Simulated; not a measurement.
S-phenylthianthrenium salts: binding per atom (eV) at several levels, gas phase, relaxed structures. Binding counts from free atoms in the multiplicity of their measured ground term, without zero-point energy. The structures are stationary points that may keep the symmetry of their start. Correlated methods freeze inner cores and use unrestricted references for open shells.

```json
{"species": "S-phenylthianthrenium trifluoroacetate (C20H13F3O2S2)", "state": "singlet", "geometry": "r2SCAN-D4/def2-SVP", "PBE-D4/def2-SVP": "5.39", "PBE0-D4/def2-SVP": "5.23", "MP2/def2-SVP": "5.01"}
{"species": "S-phenylthianthrenium bistriflimide (C20H13F6NO4S4)", "state": "singlet", "geometry": "PBE-D4/def2-SVP", "PBE-D4/def2-SVP": "5.07", "PBE0-D4/def2-SVP": "4.88", "MP2/def2-SVP": "4.65"}
```

Problem. Estimate the rows for S-phenylthianthrenium hydroxide (C18H14OS2) (singlet, PBE-D4/def2-SVP geometry).

Solution. 
```tsv
species	state	geometry	PBE-D4/def2-SVP	PBE0-D4/def2-SVP	MP2/def2-SVP
S-phenylthianthrenium hydroxide (C18H14OS2)	singlet	PBE-D4/def2-SVP	5.29	5.16	4.92
```

Run times: 19 timed runs behind this (inputs of 35 to 48 atoms) took 3 s to 7.8 min of wall time each (median 18 s), on one NVIDIA H100 GPU, with 2 threads of AMD EPYC 7R13. The hosts and some GPUs were shared, and the program was a development build.
